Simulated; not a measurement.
Values are calculated unless marked as measured or tabulated.
Mt, configuration [Rn] 5f14 6d7 7s2 (a chosen configuration; the ground configuration is not known).

Level of theory: Dirac Kohn-Sham, PBE, spin-unpolarised, spherical densities, point nucleus; open shells are shared between the two j in proportion to 2j + 1 (a radial shooting solver on a logarithmic mesh with Libxc functionals).

Energy parts (hartree):
part                        energy
total                  -44067.7474
kinetic                 62243.5269
electron-nucleus      -121485.4778
Hartree                 15841.4483
exchange-correlation     -667.2447

Orbitals (lengths in bohr, moments of r in powers of bohr; <r^-3> diverges for s and p1/2; r(max) is where P^2 peaks):
orbital,occ.,eigenvalue (hartree),<r^4>,r(max),<r^-3>
1s1/2,2,-6575.782,7.271e-08,0.005604,-
2s1/2,2,-1318.403,8.913e-06,0.03629,-
2p1/2,2,-1275.832,4.789e-06,0.02420,-
2p3/2,4,-932.6866,0.00001329,0.03572,66660
3s1/2,2,-350.0517,0.0003210,0.1042,-
3p1/2,2,-331.1821,0.0002637,0.09537,-
3p3/2,4,-248.6906,0.0005506,0.1178,17880
3d3/2,4,-221.8410,0.0003333,0.08924,3232
3d5/2,6,-207.3408,0.0004028,0.09477,2203
4s1/2,2,-98.18684,0.006083,0.2310,-
4p1/2,2,-89.38387,0.005960,0.2260,-
4p3/2,4,-66.14744,0.01126,0.2673,5169
4d3/2,4,-53.20367,0.01079,0.2534,909.3
4d5/2,6,-49.36428,0.01260,0.2641,598.2
4f5/2,6,-32.34695,0.01060,0.2169,161.1
4f7/2,8,-31.23092,0.01140,0.2214,146.7
5s1/2,2,-24.57903,0.09080,0.4625,-
5p1/2,2,-20.78683,0.1014,0.4690,-
5p3/2,4,-14.29887,0.1921,0.5477,1434
5d3/2,4,-8.98924,0.2640,0.5691,225.0
5d5/2,6,-8.06229,0.3128,0.5918,144.7
5f5/2,6,-1.90696,0.8337,0.6494,27.07
5f7/2,8,-1.72661,0.9318,0.6627,24.11
6s1/2,2,-4.12100,1.748,0.9314,-
6p1/2,2,-2.84028,2.485,0.9876,-
6p3/2,4,-1.60486,5.859,1.190,251.8
6d3/2,2.8,-0.26748,33.24,1.485,20.97
6d5/2,4.2,-0.18656,52.32,1.586,11.97
7s1/2,2,-0.30258,106.5,2.267,-

The highest occupied level is 6d5/2 at -5.077 eV. Summed over all electrons, <r^2> = 82.34 bohr^2, which gives a Langevin (diamagnetic) susceptibility term of -65.2 x 10^-6 cm^3/mol.

The run behind this took 0.18 s on one thread (processor not recorded).
